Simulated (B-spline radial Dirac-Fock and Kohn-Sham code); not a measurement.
## Core and valence levels of Es²¹⁺

System: the Es²¹⁺ ion, 1s2 2s2 2p6 3s2 3p6 3d10 4s2 4p6 4d10 4f14 5s2 5p6 5d10; nuclear rms radius 5.8505 fm (A = 252).

Model: multi-electron Dirac-Fock with separately optimised hole states, Breit and Lamb-shift corrections added in first order. Program: an atomic code on a B-spline grid. The model has no electron correlation. Energies are counted from the vacuum level.

All terms are in eV, carry their sign (relaxation lowers the binding energy) and add up to the binding energy; ⟨r⟩ is the mean radius of the orbital in the initial state.

| subshell | −ε (Koopmans) | relaxation | Gaunt | retardation | QED | binding energy | ⟨r⟩ (bohr) |
| --- | --- | --- | --- | --- | --- | --- | --- |
| 1s | 139945.8 | -101.91 | -689.40 | 67.19 | -333.73 | 138888.0 | 0.012 |
| 2s | 27483.1 | -56.89 | -87.60 | 7.04 | -58.03 | 27287.6 | 0.050 |
| 2p1/2 | 26563.1 | -63.35 | -146.57 | 13.06 | -6.80 | 26359.4 | 0.040 |
| 2p3/2 | 21009.0 | -55.59 | -88.99 | 22.13 | -8.08 | 20878.4 | 0.052 |
| 3s | 7543.6 | -28.55 | -18.09 | 1.52 | -13.61 | 7484.9 | 0.131 |
| 3p1/2 | 7123.1 | -30.35 | -29.84 | 2.12 | -2.02 | 7063.0 | 0.123 |
| 3p3/2 | 5806.6 | -26.20 | -17.64 | 4.61 | -2.25 | 5765.1 | 0.143 |
| 3d3/2 | 5156.5 | -30.12 | -13.29 | 1.34 | 0.87 | 5115.3 | 0.123 |
| 3d5/2 | 4903.4 | -28.81 | -9.44 | 1.46 | 0.27 | 4866.9 | 0.129 |
| 4s | 2393.6 | -9.85 | -4.50 | 0.39 | -3.74 | 2375.9 | 0.283 |
| 4p1/2 | 2198.5 | -10.10 | -7.43 | 0.51 | -0.48 | 2181.0 | 0.280 |
| 4p3/2 | 1836.7 | -8.16 | -4.01 | 1.17 | -0.56 | 1825.2 | 0.317 |
| 4d3/2 | 1529.5 | -8.58 | -2.49 | 0.22 | 0.26 | 1518.9 | 0.311 |
| 4d5/2 | 1464.4 | -8.04 | -1.53 | 0.26 | 0.11 | 1455.2 | 0.322 |
| 4f5/2 | 1059.0 | -9.13 | -0.24 | -0.08 | 0.25 | 1049.8 | 0.305 |
| 4f7/2 | 1041.2 | -8.84 | 0.21 | -0.07 | 0.19 | 1032.7 | 0.310 |
| 5s | 907.1 | -1.80 | -1.23 | 0.11 | -1.04 | 903.1 | 0.571 |
| 5p1/2 | 823.0 | -1.74 | -1.93 | 0.13 | -0.12 | 819.3 | 0.585 |
| 5p3/2 | 724.3 | -1.29 | -1.02 | 0.32 | -0.14 | 722.2 | 0.650 |
| 5d3/2 | 593.1 | -1.16 | -0.53 | 0.05 | 0.07 | 591.5 | 0.689 |
| 5d5/2 | 576.9 | -1.04 | -0.30 | 0.06 | 0.03 | 575.7 | 0.709 |

For the deepest level, K (1s), the Breit terms make up -0.448 % of the binding energy, QED -0.240 % and orbital relaxation -0.073 %.

Spin-orbit splittings: 2p 5481.0 eV, 3p 1297.9 eV, 3d 248.3 eV, 4p 355.8 eV, 4d 63.70 eV, 4f 17.11 eV, 5p 97.15 eV, 5d 15.85 eV.

Going to the tabulated ground configuration of the next ion removes an electron from O5 (5d5/2), computed at 575.7 eV. NIST lists 576 ± 4 eV as the ionisation energy of this species (theoretical), +0.33 eV from the computed value, within the stated uncertainty.
